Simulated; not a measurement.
The same path of ClH3Sn + H2 (7 atoms, charge 0, multiplicity 1) was run twice with different band settings. Lost on the way: Sn1–Cl2, H6–H7. Made: Sn1–H6, Cl2–H7.

Theory: RKS BLYP-D4/def2-SVP.

Relaxed end points:

```xyz
7
Properties=species:S:1:pos:R:3
Sn 0.485 0.000 -0.209
Cl 0.284 0.000 2.184
H 2.183 0.000 -0.539
H -0.292 1.439 -0.767
H -0.292 -1.439 -0.767
H -3.316 0.000 1.560
H -2.607 0.000 1.855
```

```xyz
7
Properties=species:S:1:pos:R:3
Sn -0.326 0.000 -0.545
Cl -0.579 0.000 3.566
H 1.169 0.000 0.314
H -0.462 1.418 -1.526
H -0.462 -1.418 -1.526
H -1.646 0.000 0.590
H -1.250 0.000 2.445
```

Common settings: movable images 7; climbing image yes; spring 5.0 eV/Å²; start path through a guess of the saddle point; force threshold 0.05 eV/Å; iteration limit 60; end points relaxed.

| run | optimiser |
| --- | --- |
| 1 | quadratic models (default) |
| 2 | lbfgs |

**Question.** What does each run give, and how far can it be trusted?

**Answer.** Run 1: converged after 7 iterations, highest image 1.807 eV above the first end. A vibrational analysis at the climbing image gives 2 clearly imaginary modes (1015i, 100i cm⁻¹): a point of higher order, so a lower path passes nearby.
Run 2: converged after 40 iterations, highest image 1.807 eV above the first end. Another band between the same ends (7 images) ends at a top of the same energy, where a vibrational analysis finds 2 clearly imaginary modes.
The orbitals stay closed-shell, which can raise the energy where a bond breaks towards radicals; this wasn't checked here.

Wall times: BLYP-D4/def2-SVP relaxation (2 runs, 7 atoms), 4.6 to 9 s each; BLYP-D4/def2-SVP vibrational analysis, 9.6 s; BLYP-D4/def2-SVP path search (2 runs, 7 atoms), 30 s to 2.3 min each. They ran on one thread of AMD EPYC 9R45 (Zen 5). The times give a sense of scale, and aren't a controlled comparison. The hosts were shared, so the times are rough. The program was a development build.
